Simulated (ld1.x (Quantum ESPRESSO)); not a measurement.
**Sb (Z = 51): TM pseudisation with PBEsol, scalar-relativistic reference atom.**

Sb (Z = 51), norm-conserving Troullier–Martins (Kleinman–Bylander form), made with ld1.x (Quantum ESPRESSO) 7.5 (PBEsol, scalar-relativistic). Core [Kr], reference 4d10 5s2 5p3. Waves: 5p (bound): rc 1.75 bohr; 4d (bound): rc 1.15 bohr; 5s (bound): rc 1.90 bohr. Local part: the s channel. Core correction: none.

All-electron outer shells of the reference configuration (PBEsol, scalar-relativistic, ld1.x):

| shell | level (eV) | outermost node (bohr) | outermost maximum (bohr) |
| --- | --- | --- | --- |
| 4s | -148.62 | 0.39 | 0.73 |
| 4p | -101.63 | 0.39 | 0.76 |
| 4d | -33.45 | 0.38 | 0.84 |
| 5s | -12.88 | 0.95 | 1.90 |
| 5p | -4.84 | 1.04 | 2.35 |

Question: Estimate the cutoffs (Ry, on a coarse ladder) from which the occupation-weighted sum of valence levels, in a spherical-Bessel basis at the reference potential, stays within 10 and 1 mRy of its value at 400 Ry.

Answer: 110 Ry and 180 Ry.

Question: What does a ghost test show?

Answer: No extra level below or beside the all-electron valence levels (p, d, s, f tested).

Question: Which valence shell sets the plane-wave cutoff?

Answer: 4d: its level needs 110 Ry to come within 1 mRy, against 40 Ry for 5p.

Question: Tests: 4d10 5s2 5p2; 4d10 5s2 5p1; 4d10 5s2 5p0; 4d10 5s0 5p5; 4d10 5s1 5p4; 4d9 5s2 5p3; 4d10 5s1 5p3. Which has the largest error in its energy relative to the reference configuration, and how large is it?

Answer: 4d9 5s2 5p3, with -291 meV (all-electron minus pseudo) on +40.68 eV.

Run time: the run behind this took 4.5 s on one thread (processor not recorded).
